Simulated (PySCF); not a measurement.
Order these species by their calculated properties.

Each SMILES stands for a single optimised conformer of the isolated species, non-relativistic unless stated. Electronic properties by PySCF.

The conformers computed, where there is a choice (atom-mapped SMILES and torsion angles):
- `[F:1][C@@H:2]1[CH2:3][CH:4]=[C:5]1[C@H:6]([F:7])[CH:8]1[CH2:9][CH2:10]1`: C4–C5–C6–F7 39°, C5–C6–C8–C9 -76°
- `[CH3:1][C@@:2]1([F:3])[CH:4]=[CH:5][C:6]([CH2:7][F:8])=[CH:9][CH2:10]1`: C5–C6–C7–F8 173°
- `[F:1][CH2:2][C@@H:3]1[SiH2:4][C@H:5]1[C:6]([F:7])=[C:8]([F:9])[F:10]`: F1–C2–C3–Si4 -70°, Si4–C5–C6–F7 -137°
- `[CH3:1][C:2]#[C:3][Si@@:4]([SiH3:5])([C:6]#[N:7])[CH2:8][SiH3:9]`: C3–Si4–C8–Si9 -170°
- `[Cl:1][CH2:2][SiH2:3][C:4]1([Cl:5])[CH:6]=[CH:7]1`: Cl1–C2–Si3–C4 65°, C2–Si3–C4–Cl5 70°
- `[O:1]=[CH:2][C@@:3]1([C:4]([F:5])([F:6])[Cl:7])[CH2:8][O:9]1`: O1–C2–C3–C4 -15°, C2–C3–C4–F5 65°

The conformers of `c1coc([C@@H]2CO[SiH2]S2)c1` and `CC(C)(C)[C@@H]1CO[SiH2]S1` aren't listed.

Task: Rank by HOMO–LUMO gap, highest first (PBE0/pcSseg-1 at GFN2-xTB geometries).
A. `C1=COC([C@@H]2CO[SiH2]S2)=C1`
B. `F[C@@H]1CC=C1[C@H](F)C1CC1`
C. `C[C@@]1(F)C=CC(CF)=CC1`
D. `S1[SiH2]OC[C@H]1C(C)(C)C`

Result: B (7.28 eV), D (6.88 eV), A (6.13 eV), C (5.53 eV).

Task: By how much do the two ends of that ranking differ?

Result: By 1.75 eV, between `F[C@@H]1CC=C1[C@H](F)C1CC1` and `C[C@@]1(F)C=CC(CF)=CC1`.

Task: Rank by dipole moment, lowest first (PBE0/pcSseg-1 at GFN2-xTB geometries).
A. `N#C[Si@](C[SiH3])([SiH3])C#CC`
B. `FC[C@@H]1[SiH2][C@H]1C(F)=C(F)F`
C. `C[C@@]1(F)C=CC(CF)=CC1`
D. `F[C@@H]1CC=C1[C@H](F)C1CC1`

Result: D (0.73 D), B (1.44 D), C (2.24 D), A (4.65 D).

Task: By how much do the two ends of that ranking differ?

Result: By 3.92 D, between `CC#C[Si@@]([SiH3])(C#N)C[SiH3]` and `F[C@@H]1CC=C1[C@H](F)C1CC1`.

Task: Rank by smallest rotational constant, lowest first (GFN2-xTB).
A. `C[C@@]1(F)C=CC(CF)=CC1` (C8H10F2)
B. `N#C` (HCN)
C. `FC[C@@H]1[SiH2][C@H]1C(F)=C(F)F` (C5H6F4Si)
D. `C1CC1[C@H](C1=CC[C@H]1F)F` (C8H10F2)
E. `O=C[C@@]1(C(F)(F)Cl)CO1` (C4H3ClF2O2)
F. `C1(Cl)(C=C1)[SiH2]CCl` (C4H6Cl2Si)

Result: C (0.561 GHz), A (0.690 GHz), D (0.752 GHz), F (0.875 GHz), E (1.096 GHz), B (45.647 GHz).

Task: Give the two extremes of that set in cm⁻¹.

Result: `FC[C@@H]1[SiH2][C@H]1C(F)=C(F)F`: 0.0187 cm⁻¹; `C#N` (hydrogen cyanide): 1.5226 cm⁻¹.

Task: Rank by HOMO energy, lowest first (PBE0/pcSseg-1 at GFN2-xTB geometries).
A. `c1coc([C@@H]2CO[SiH2]S2)c1`
B. `F[C@@H]1CC=C1[C@H](F)C1CC1`
C. `CC#C[Si@@]([SiH3])(C#N)C[SiH3]`
D. `C[C@@]1(F)C=CC(CF)=CC1`
E. `CC(C)(C)[C@@H]1CO[SiH2]S1`

Result: C (-7.90 eV), B (-7.58 eV), E (-6.79 eV), D (-6.68 eV), A (-6.41 eV).

Run times: 9 timed runs behind this (inputs of 3 to 23 atoms) took 0.9 s to 1.9 min of wall time each (median 83 s), on one thread of Arm Neoverse N1 or Arm Neoverse V1 (where recorded). Some hosts were shared with other jobs.
